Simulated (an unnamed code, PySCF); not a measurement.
C₂H₅FO₂Si, SMILES FC1([SiH3])OCO1. Atoms are numbered in the order given.

```xyz
11

F     -1.6732    -0.0484     0.0000
C     -0.3151    -0.0918     0.0000
Si     0.3895     1.7022     0.0000
O      0.1582    -0.9267    -1.0179
C      0.6502    -1.7746     0.0000
O      0.1582    -0.9267     1.0179
H      1.8762     1.5952     0.0000
H     -0.0854     2.4029    -1.2257
H     -0.0854     2.4029     1.2257
H      1.7523    -1.8469     0.0000
H      0.1912    -2.7804     0.0000
```

Geometry: PBE0-D3(BJ)/def2-SVP. The structure was generated by enumeration, and PubChem lists no compound with its InChIKey, so it may never have been made.

Two levels are set side by side: PBE-D3(BJ)/def2-SVP (unnamed code) and PBE0-D3(BJ)/def2-SVP (unnamed code). Each level has its own optimised geometry; the coordinates shown are those of the second. Frequencies come from the Hessian of PySCF at each geometry. Differences are taken from unrounded values.

```json
[
 {"quantity": "mean bond length (Å)", "PBE0-D3(BJ)": "1.417", "PBE-D3(BJ)": "1.431", "PBE-D3(BJ) minus PBE0-D3(BJ)": "0.014"},
 {"quantity": "bond F1–C2 (Å)", "PBE0-D3(BJ)": "1.359", "PBE-D3(BJ)": "1.379", "PBE-D3(BJ) minus PBE0-D3(BJ)": "0.021"},
 {"quantity": "bond C2–Si3 (Å)", "PBE0-D3(BJ)": "1.927", "PBE-D3(BJ)": "1.938", "PBE-D3(BJ) minus PBE0-D3(BJ)": "0.010"},
 {"quantity": "bond C2–O4 (Å)", "PBE0-D3(BJ)": "1.399", "PBE-D3(BJ)": "1.416", "PBE-D3(BJ) minus PBE0-D3(BJ)": "0.017"},
 {"quantity": "bond C2–O6 (Å)", "PBE0-D3(BJ)": "1.399", "PBE-D3(BJ)": "1.416", "PBE-D3(BJ) minus PBE0-D3(BJ)": "0.017"},
 {"quantity": "bond O4–C5 (Å)", "PBE0-D3(BJ)": "1.413", "PBE-D3(BJ)": "1.429", "PBE-D3(BJ) minus PBE0-D3(BJ)": "0.016"},
 {"quantity": "bond C5–O6 (Å)", "PBE0-D3(BJ)": "1.413", "PBE-D3(BJ)": "1.429", "PBE-D3(BJ) minus PBE0-D3(BJ)": "0.016"},
 {"quantity": "bond Si3–H7 (Å)", "PBE0-D3(BJ)": "1.491", "PBE-D3(BJ)": "1.501", "PBE-D3(BJ) minus PBE0-D3(BJ)": "0.011"},
 {"quantity": "bond Si3–H8 (Å)", "PBE0-D3(BJ)": "1.490", "PBE-D3(BJ)": "1.500", "PBE-D3(BJ) minus PBE0-D3(BJ)": "0.011"},
 {"quantity": "bond Si3–H9 (Å)", "PBE0-D3(BJ)": "1.490", "PBE-D3(BJ)": "1.500", "PBE-D3(BJ) minus PBE0-D3(BJ)": "0.011"},
 {"quantity": "bond C5–H10 (Å)", "PBE0-D3(BJ)": "1.104", "PBE-D3(BJ)": "1.115", "PBE-D3(BJ) minus PBE0-D3(BJ)": "0.010"},
 {"quantity": "bond C5–H11 (Å)", "PBE0-D3(BJ)": "1.106", "PBE-D3(BJ)": "1.116", "PBE-D3(BJ) minus PBE0-D3(BJ)": "0.010"},
 {"quantity": "highest harmonic wavenumber (cm⁻¹)", "PBE0-D3(BJ)": "3110", "PBE-D3(BJ)": "2991", "PBE-D3(BJ) minus PBE0-D3(BJ)": "-119"},
 {"quantity": "mean harmonic wavenumber (cm⁻¹)", "PBE0-D3(BJ)": "1149", "PBE-D3(BJ)": "1098", "PBE-D3(BJ) minus PBE0-D3(BJ)": "-51"},
 {"quantity": "zero-point energy (kcal/mol)", "PBE0-D3(BJ)": "44.35", "PBE-D3(BJ)": "42.38", "PBE-D3(BJ) minus PBE0-D3(BJ)": "-1.97"}
]
```

Exact exchange shortens and stiffens bonds; PBE has none. Differences between two approximate levels are no errors against the true value.
